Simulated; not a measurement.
```yaml
crystal:
  periodic: [false, false, false]
  atoms:
    - {symbol: C, position_ang: [-4.091166, -1.700735, 0.339429]}
    - {symbol: C, position_ang: [-3.047103, -0.597531, 0.461533]}
    - {symbol: C, position_ang: [-2.309013, -0.321565, -0.844442]}
    - {symbol: C, position_ang: [-1.243362, 0.767061, -0.732402]}
    - {symbol: N, position_ang: [-0.246622, 0.449696, 0.265383]}
    - {symbol: C, position_ang: [0.449040, 1.417446, 0.991529]}
    - {symbol: C, position_ang: [1.678780, 0.926163, 1.303650]}
    - {symbol: N, position_ang: [1.795208, -0.331184, 0.742512]}
    - {symbol: C, position_ang: [2.928512, -1.199311, 0.837215]}
    - {symbol: C, position_ang: [0.576226, -0.705652, 0.126477]}
    - {symbol: H, position_ang: [-4.859460, -1.450407, -0.413230]}
    - {symbol: H, position_ang: [-4.609384, -1.886045, 1.294970]}
    - {symbol: H, position_ang: [-3.624710, -2.650230, 0.025814]}
    - {symbol: H, position_ang: [-3.526513, 0.336178, 0.814324]}
    - {symbol: H, position_ang: [-2.299704, -0.866180, 1.227886]}
    - {symbol: H, position_ang: [-1.831905, -1.254862, -1.195535]}
    - {symbol: H, position_ang: [-3.025411, -0.027535, -1.635033]}
    - {symbol: H, position_ang: [-0.745174, 0.928477, -1.710852]}
    - {symbol: H, position_ang: [-1.716404, 1.720480, -0.435116]}
    - {symbol: H, position_ang: [0.005204, 2.384662, 1.219800]}
    - {symbol: H, position_ang: [2.507929, 1.378860, 1.843796]}
    - {symbol: H, position_ang: [3.134445, -1.655523, -0.148362]}
    - {symbol: H, position_ang: [2.765375, -2.025270, 1.562485]}
    - {symbol: H, position_ang: [3.812877, -0.610043, 1.120628]}
    - {symbol: H, position_ang: [0.673076, -1.091473, -0.908938]}
    - {symbol: N, position_ang: [4.866965, 1.547254, 0.514809]}
    - {symbol: C, position_ang: [4.243814, 1.745868, -0.472320]}
    - {symbol: N, position_ang: [3.653490, 2.049331, -1.589890]}
    - {symbol: C, position_ang: [2.537237, 1.549610, -2.039971]}
    - {symbol: N, position_ang: [1.547761, 1.172472, -2.566141]}
basis:
  gaussian: {orbitals: def2-TZVP, initial_orbitals: start.molden}
total_charge: -1
magnetization: {spin_polarized: true, initial_magnetization: 1}
hamiltonian: {xc: pbe0, dispersion: d4}
scf: {omitted_lower_state_checks: [starts]}
output: {orbitals: {seedname: orbitals}}
```

The file start.molden holds the orbitals of an earlier run on this structure, at another level or in another basis.

```sh
$ dft run in.yaml --threads 4 --pin off --events-out ev --progress --plain --max-ram 6963MiB
```

Does this run fit into the memory that it is given?

No. It has 555 basis functions, and the program plans for 9 GiB where 7 GiB are given.

Timing: the PBE0-D4/def2-TZVP single point behind this (30 atoms in its input) lasted 22 s of wall time on 4 threads of AMD EPYC 7R43. The host was shared with other jobs. The program was a development build.
